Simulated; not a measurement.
Reaction (formal hydrolysis of a Ga–O bond): `[F][Ga-]1([Cl])[O]C=CC=[O+]1` + H₂O → `[OH][Ga]([F])[Cl]` + `O=C/C=C\O`

Gas-phase electronic energies from the program, PBE0-D4/def2-TZVP geometries. CCSD(T)/CBS is the MP2 limit (def2-TZVPP, def2-QZVPP) plus CCSD(T) − MP2 in def2-TZVPP, frozen cores. This one scheme is used for every species. DFT in def2-TZVPP. HSE06 is defined as in plane-wave codes. For Ga outer-core shells are correlated without core-valence functions, which leaves a few kJ/mol of doubt a bond. Scalar relativity is left out up to krypton. One conformer a species, not always the lowest.

`[F][Ga-]1([Cl])[O]C=CC=[O+]1`:

Z-matrix (Å, degrees):
```
Ga
O 1 1.903
Cl 1 2.125 2 111.3
O 1 1.903 2 96.4 3 -115.9
F 1 1.746 2 107.5 3 133.4
C 2 1.268 1 122.9 3 117.3
C 4 1.268 1 122.9 2 -1.3
C 6 1.389 2 127.1 1 -0.9
H 6 1.094 2 114.8 1 179.2
H 7 1.094 4 114.8 1 -179.1
H 8 1.081 6 118.2 2 -180.0
```

H₂O:

Z-matrix (Å, degrees):
```
O
H 1 0.960
H 1 0.960 2 105.1
```

`[OH][Ga]([F])[Cl]`:

```xyz
5

O     0.068    1.271   -0.570
Ga   -0.118   -0.204    0.373
F    -0.746   -0.048    1.981
Cl    0.377   -2.135   -0.334
H     0.420    1.116   -1.450
```

`O=C/C=C\O`:

Cartesian coordinates in Å:
```
O 1.200 -1.251 -0.309
C -0.012 -1.132 -0.515
C -0.760 0.028 -0.150
C -0.109 1.058 0.456
O 1.169 1.046 0.724
H -0.552 -1.960 -1.006
H -1.820 0.089 -0.350
H -0.617 1.970 0.760
H 1.500 0.152 0.390
```

```tsv
level	ΔE (kJ/mol)
B97M-V	114.6
PBE0-D4	112.2
CAM-B3LYP-D4	115.6
HSE06	103.3
LC-ωPBE	107.0
RPA@PBE/def2-TZVPP	118.7
MP2/def2-QZVPP	113.8
SCS-MP2/def2-QZVPP	114.3
```

**Question.** What does CCSD(T)/CBS give? (Estimate.)

**Answer.** The calculation gave: +118.2 kJ/mol. The listed levels differ from it by -3.6, -6.0, -2.6, -14.9, -11.2, 0.5, -4.4, -3.9 kJ/mol.

Largest T1 diagnostic among the species: 0.018.

Leaving LDA and LC-ωPBE aside and taking each functional with its dispersion term where it has one, the values, not all of them listed here, spread over 37.2 kJ/mol, from PBE-D4 to BHLYP-D4. LDA lies +8.6 kJ/mol from PBE without D4. In def2-TZVPP, CCSD(T) changes the Hartree–Fock value by −19.9 kJ/mol (the triples alone add −2.7 kJ/mol) and MP2 changes it by −24.3 kJ/mol.

CCSD(T)/CBS has its own doubt, a few kJ/mol and more with outer-core shells, so smaller differences from it don't rank the levels.

Wall times of runs on species here (3 to 11 atoms): CCSD(T)/def2-QZVPP single point, 1.4 s on 2 threads; CAM-B3LYP-D4/def2-TZVPP single point (4 runs), 0.25 to 12 s each on 2 threads, plus one NVIDIA H100 GPU for one of the runs; LC-wPBE/def2-TZVPP single point, 12 s on one NVIDIA H100 GPU, with 2 threads; PBE0-D4/def2-TZVP vibrational analysis (4 runs), 0.8 s to 4.3 min each on 2 threads, plus one NVIDIA H100 GPU for one of the runs. The processor was AMD EPYC 7R13 (where recorded). Some hosts and some GPUs were shared, so the times are rough. The program was a development build.
